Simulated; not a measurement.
Results at the PBE0-D4/def2-TZVP geometry: zero-point energy (PBE0-D4/def2-TZVP) 188.4 kJ/mol; size of the dipole moment (PBE/def2-TZVPP) 0.55 D; size of the dipole moment (B3LYP/def2-TZVPP) 0.41 D.

Each molecule was computed in one conformer, which needn't be the lowest.

Q: Which molecule gave them?
A. `[NH][GeH2][Cl]`•
B. `C=C[SiH2][O]`•
C. `N#[C][GeH][F]`•
D. `CO[B]N`•

A: D. The others give `N#[C][GeH][F]`•: 45.4, 3.29, 3.46; `C=C[SiH2][O]`•: 160.7, 2.64, 2.44; `[NH][GeH2][Cl]`•: 76.9, 0.57, 0.56.

B3LYP here is the variant with VWN-RPA as its local correlation; programs differ in this.

Wall times of runs on species here: PBE0-D4/def2-TZVP vibrational analysis (4 runs), 92 s to 4.1 min each. They ran on 2 to 4 threads of AMD EPYC 7R13 or Arm Neoverse V1 (where recorded). Some shared hosts; development build.
